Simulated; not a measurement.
Species: Be2+. Configuration: [He].

All-electron calculation, Dirac Kohn-Sham, BLYP, spin-unpolarised, spherical densities, finite nucleus; Fermi nuclear charge, rms radius 2.519 fm. Program: a radial shooting solver on a logarithmic mesh with Libxc functionals.

Energy parts (Ry):
part                     energy
total                 -27.30559
kinetic                27.22672
electron-nucleus      -58.98465
Hartree                 9.06689
exchange-correlation   -4.61455

Orbitals (lengths in bohr, moments of r in powers of bohr; <r^-3> diverges for s and p1/2):
orbital  occ.  eigenvalue (Ry)   <r^2>  <r^-3>  <1/r>
1s1/2       2         -9.75369  0.2371       -  3.687

The highest occupied level is 1s1/2 at -132.71 eV. Summed over all electrons, <r^2> = 0.4743 bohr^2, which gives a Langevin (diamagnetic) susceptibility term of -0.376 x 10^-6 cm^3/mol. The electron density at the nucleus is 35.16 e/bohr^3.

Run on one thread of a shared host, so times are rough (Arm Neoverse N1): 0.04 s of CPU time, 0.04 s wall, 15 iterations on 2189 mesh points.
